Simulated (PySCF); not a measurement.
The aim was a calculation of molybdenum atom (Mo), septet (core potentials on Mo) with BLYP/def2-SVP, TDA (PySCF).

Here is a job for PySCF.
```python
from pyscf import gto, scf, dft, tdscf

mol = gto.Mole()
mol.atom = '''
    Mo    0.000000    0.000000    0.000000
'''
mol.basis = 'def2-svp'
mol.ecp = {'Mo': 'def2-svp'}
mol.charge = 0
mol.spin = 6
mol.verbose = 4
mol.build()

mf = dft.UKS(mol)
mf.xc = 'blyp'
mf.kernel()
td = mf.TDDFT_TDA()
td.nstates = 5
td.kernel()
td.analyze(verbose=3)
```

What the program printed (banner, timings and long lists left out):

```
level_shift factor = 0
DIIS = <class 'pyscf.scf.diis.CDIIS'>
diis_start_cycle = 1
diis_space = 8
diis_damp = 0
SCF conv_tol = 1e-09
SCF conv_tol_grad = None
SCF max_cycles = 50
direct_scf = True
direct_scf_tol = 1e-13
number electrons alpha = 10  beta = 4
XC library pyscf.dft.libxc version 7.1.2
    S. Lehtola, C. Steigemann, M. J. T. Oliveira, and M. A. L. Marques,  SoftwareX 7, 1–5 (2018)
XC functionals = blyp
    A. D. Becke,  Phys. Rev. A 38, 3098 (1988)
    C. Lee, W. Yang, and R. G. Parr,  Phys. Rev. B 37, 785 (1988)
    B. Miehlich, A. Savin, H. Stoll, and H. Preuss,  Chem. Phys. Lett. 157, 200 (1989)
radial grids:
    Treutler-Ahlrichs [JCP 102, 346 (1995); DOI:10.1063/1.469408] (M4) radial grids

becke partition: Becke, JCP 88, 2547 (1988); DOI:10.1063/1.454033
pruning grids: <function nwchem_prune>
grids dens level: 3
symmetrized grids: False
atomic radii adjust function: <function treutler_atomic_radii_adjust>
small_rho_cutoff = 0
Set gradient conv threshold to 3.16228e-05
tot grids = 22440
init E= -60.7940453400921

cycle= 1 E= -68.001010948105  delta_E= -7.21  |g|= 0.236  |ddm|=  2.2

cycle= 2 E= -67.9670071320171  delta_E= 0.034  |g|= 0.337  |ddm|= 1.18
cycle= 3 E= -68.0440093931748  delta_E= -0.077  |g|= 0.00317  |ddm|= 0.579
cycle= 4 E= -68.0440143293119  delta_E= -4.94e-06  |g|= 0.000727  |ddm|= 0.00919
cycle= 5 E= -68.0440147771374  delta_E= -4.48e-07  |g|= 2.31e-05  |ddm|= 0.00179
cycle= 6 E= -68.0440147774526  delta_E= -3.15e-10  |g|= 4.16e-07  |ddm|= 3.69e-05
Extra cycle  E= -68.0440147774525  delta_E= 5.68e-14  |g|= 4.69e-07  |ddm|= 1.38e-06
converged SCF energy = -68.0440147774525  <S^2> = 12.000024  2S+1 = 7.000007
Traceback (most recent call last):
  File "input.py", line 17, in <module>
  File "site-packages/pyscf/scf/hf.py", line 1813, in __getattr__
AttributeError: 'UKS' object has no attribute 'TDDFT_TDA'
```

Why isn't this the intended calculation, and what should change?

The class name is misspelt. The run stops with an error: `AttributeError: 'UKS' object has no attribute 'TDDFT_TDA'`. Mend: TDA.
```diff
 mf.kernel()
-td = mf.TDDFT_TDA()
+td = mf.TDA()
 td.nstates = 5
```
The mended run converges to -68.04401 Eh.
